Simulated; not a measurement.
The numbers below are computed, except where a source is named.
The hassium ion Hs2+, 106 electrons, occupied as [Rn] 5f14 6d5 7s1. Level of theory: scalar-relativistic Kohn-Sham, PBE, spin-polarised, spherical densities, point nucleus; open shells are filled with parallel spins first (spin-orbit coupling, left out, can overturn this in heavy ions) (a radial shooting solver on a logarithmic mesh with Libxc functionals).

Radial electron density D(r) = 4 pi r^2 rho(r):

| r (bohr) | D(r) (e/bohr) | spin D(r) |
|---|---|---|
| 0.001171 | 65.97 | 0.00253 |
| 0.0016 | 87.77 | 0.00322 |
| 0.002168 | 112.0 | 0.00383 |
| 0.002962 | 137.3 | 0.00419 |
| 0.004047 | 157.8 | 0.00391 |
| 0.005485 | 167.3 | 0.00270 |
| 0.007493 | 162.3 | 0.000520 |
| 0.01024 | 147.5 | -0.00163 |
| 0.01387 | 141.5 | -0.00133 |
| 0.01895 | 164.0 | 0.00503 |
| 0.02589 | 207.3 | 0.0219 |
| 0.03509 | 222.6 | 0.0562 |
| 0.04794 | 190.3 | 0.122 |
| 0.06549 | 181.7 | 0.185 |
| 0.08876 | 219.0 | 0.122 |
| 0.1213 | 191.5 | -0.0268 |
| 0.1657 | 148.2 | 0.141 |
| 0.2245 | 170.6 | 0.293 |
| 0.3067 | 116.8 | 0.0211 |
| 0.419 | 66.42 | 0.424 |
| 0.5679 | 66.52 | 0.521 |
| 0.7759 | 43.23 | -0.00704 |
| 1.06 | 23.22 | 1.42 |
| 1.437 | 11.94 | 3.51 |
| 1.962 | 5.037 | 3.39 |
| 2.681 | 1.704 | 1.57 |
| 3.634 | 0.3445 | 0.341 |
| 4.964 | 0.02652 | 0.0265 |
| 6.782 | 0.0005069 | 0.000507 |

D(r) has 5 maxima, at r = 0.00575, 0.0329, 0.0954, 0.226, 0.520 bohr, and minima at 0.0130, 0.0586, 0.163, 0.436 bohr, inside which lie 1.78, 10.57, 30.22, 62.85 electrons.

Timing: the run behind this took 0.54 s of wall time on one thread (processor not recorded).
